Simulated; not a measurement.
# CH4FISi: structure from calculated spectroscopic constants

These gas-phase data were calculated for one isomer of CH4FISi at B3LYP-D3(BJ)/def2-SVP (harmonic, unscaled wavenumbers; equilibrium rotational constants with average atomic masses):

* rotational constants: 5.955, 1.42, 1.22 GHz
* all wavenumbers above 1500 cm⁻¹: 3141, 3129, 3034, 2267
* dipole moment: 2.15 D (PBE0/def2-TZVPD)

Candidates:

(1) `F[SiH2]CI`, a singlet
(2) `C[Si@@H](F)I`, a singlet

Problem. Assign the data to one candidate and say why.

Solution. Candidate (2). 1 mode lies between 2000 and 2380 cm⁻¹, one for each Si–H bond, while (1) has 2.

The same quantities for all candidates:

|  | rotational constants (GHz) | wavenumbers above 1500 cm⁻¹ | dipole (D) | E above the lowest, B3LYP-D3(BJ)/def2-SVP (kcal/mol) |
| --- | --- | --- | --- | --- |
| (1) | 16.97, 0.9042, 0.8723 | 3178, 3100, 2277, 2267 | 0.65 | 32.8 |
| (2) | 5.955, 1.42, 1.22 | 3141, 3129, 3034, 2267 | 2.15 | 0.0 |

Harmonic stretches to hydrogen usually lie a few per cent above observed fundamentals. Each candidate is one conformer. Atoms past krypton carry core potentials. Programs: an electronic-structure code.

Cost: 6 timed runs behind this (inputs of 8 atoms) took 16 s to 2.2 min of wall time each (median 24 s), on one thread of Arm Neoverse V2. Launch command: `dft run input.yaml --threads 1 --pin off --max-ram 2610MiB --events-out events.jsonl --progress --plain --runs-dir runs`. The hosts were shared, so the times are rough. The program was a development build.
